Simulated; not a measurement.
Question: Name a neutral molecule of C, F, O, Si and H with size of the dipole moment (B3LYP/def2-TZVPP) between 0.50 and 0.80 D and HOMO–LUMO gap (PBE0/def2-TZVPP) between 9.05 and 9.35 eV (PBE0-D4/def2-TZVP geometry).

Answer: `O[Si](O)(O)CF` (0.59 D, 9.15 eV). Other molecules can fit too; these were computed, each in one conformer that needn't be the lowest.

B3LYP here is the variant with VWN-RPA as its local correlation; programs differ in this.

Wall-clock time of a run on this molecule: PBE0-D4/def2-TZVP relaxation, 55 s. It ran on 4 threads of Arm Neoverse V1. Shared host; development build.
